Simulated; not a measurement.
Cm V, configuration [Rn] 5f6 (the NIST ground configuration). Method: scalar-relativistic Kohn-Sham, PBE, spin-polarised, spherical densities, point nucleus; open shells are filled with parallel spins first (spin-orbit coupling, left out, can overturn this in heavy ions); computed with a radial shooting solver on a logarithmic mesh with Libxc functionals.

Normalised radial functions P(r) = r R(r), r in bohr:

```
   r/bohr * 5f up (the largest magnitude, 0.988, reaches the edge; | marks zero)
0.0009372                             *
  0.00125                             *
 0.001681                             *
 0.002241                             *
 0.003014                             *
 0.004019                             *
 0.005404                             *
 0.007208                             *
 0.009613                             *
  0.01292                             *
  0.01724                             *
  0.02318                             *
  0.03091                             *
  0.04156                             |*
  0.05543                             |*
  0.07452                             |  *
   0.0994                             |     *
   0.1326                             |         *
   0.1782                             |            *
   0.2377                             |             *
   0.3196                             |        *
   0.4263                          *  |
   0.5731            *                |
   0.7644   *                         |
    1.028  *                          |
    1.371        *                    |
    1.828                *            |
    2.458                       *     |
    3.278                           * |
    4.408                             *
```

5f up: eigenvalue -47.669 eV, 1 radial node at r = 0.400 bohr, <r> = 1.14 bohr, 90 % of the charge inside 1.77 bohr.

Cost: the run behind this took 0.48 s of wall time on one thread (processor not recorded).
